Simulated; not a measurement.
All-electron atom: Cf in [Rn] 5f10 7s2 (the NIST ground configuration). Method: Dirac Kohn-Sham, LDA (Slater exchange, Perdew-Wang correlation), spin-unpolarised, spherical densities, finite nucleus; open shells fill j = l - 1/2 first; Fermi nuclear charge, rms radius 5.84 fm (estimated from 0.836 A^(1/3) + 0.57 fm); computed with a radial shooting solver on a logarithmic mesh with Libxc functionals.

Normalised radial functions P(r) = r R(r) (large component), r in bohr:

r	6p1/2	5f5/2	7s1/2
0.0005125	0.0088	0.0000	0.0158
0.0008282	0.0133	0.0000	0.0214
0.001338	0.0203	0.0000	0.0280
0.00218	0.0316	0.0000	0.0352
0.003524	0.0499	0.0000	0.0406
0.005695	0.0792	0.0000	0.0399
0.009203	0.1222	0.0002	0.0259
0.01499	0.1716	0.0009	-0.0076
0.02423	0.1849	0.0047	-0.0493
0.03916	0.0805	0.0212	-0.0548
0.06328	-0.1592	0.0813	0.0216
0.1031	-0.2299	0.2437	0.0841
0.1666	0.1903	0.4720	-0.0476
0.2692	0.2562	0.4260	-0.0857
0.4351	-0.4618	-0.2234	0.1545
0.7088	-0.0301	-0.9200	-0.0444
1.145	0.9360	-0.8789	-0.2481
1.851	0.6868	-0.4617	0.1943
2.992	0.1592	-0.1619	0.5651
4.873	0.0097	-0.0376	0.4162
7.876	0.0001	-0.0048	0.1162
12.73	0.0000	-0.0002	0.0091

6p1/2: eigenvalue -34.324 eV, 4 radial nodes at r = 0.0468, 0.139, 0.322, 0.718 bohr, <r> = 1.46 bohr, 90 % of the charge inside 2.12 bohr. 5f5/2: eigenvalue -4.856 eV, 1 radial node at r = 0.382 bohr, <r> = 1.19 bohr, 90 % of the charge inside 1.93 bohr. 7s1/2: eigenvalue -4.174 eV, 6 radial nodes at r = 0.0137, 0.0572, 0.147, 0.321, 0.673, 1.57 bohr, <r> = 3.90 bohr, 90 % of the charge inside 5.78 bohr.

The calculation behind this took 5.5 s on one thread (processor not recorded).
